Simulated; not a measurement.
Isolated molecules relaxed with PBE0-D4/def2-TZVP; ΔE leaves out vibrations. CBS: MP2 limit from def2 TZ/QZ plus the TZ coupled-cluster correction, frozen cores. This one scheme is used for every species. DFT in def2-TZVPP. B3LYP here is the variant with VWN-RPA as its local correlation; programs differ in this. One conformer a species, not always the lowest.

Reaction (formal exchange of groups at the Si–Si bond): `C[SiH2][SiH](F)F` + `C#CC` → `CC#C[SiH2]C` + `F[SiH2]F`

CCSD(T)/CBS gives -55.5 kJ/mol.

Q: Another level gave -43.8 kJ/mol. Which?
A. ωB97M-V/def2-TZVPP
B. PBE-D4/def2-TZVPP
C. PBE0-D4/def2-TZVPP
D. B3LYP-D4/def2-TZVPP

A: C. PBE0-D4 -43.8, ωB97M-V -55.0, B3LYP-D4 -50.6, PBE-D4 -38.8 kJ/mol.

Largest T1 diagnostic among the species: 0.012.

From PBE to PBE0 (25 % exact exchange), in def2-TZVPP and without D4, ΔE moves by −4.9 kJ/mol.

CCSD(T)/CBS has its own doubt, a few kJ/mol and more with outer-core shells, so smaller differences from it don't rank the levels.

Wall times of runs on species here (5 to 13 atoms): PBE-D4/def2-TZVPP single point (4 runs), 0.55 to 2.1 s each; CCSD(T)/def2-TZVPP single point (4 runs), 1.7 s to 2.3 min each. They ran on 4 threads of various AMD EPYC and Arm Neoverse processors. The hosts were shared, so the times are rough. The program was a development build.
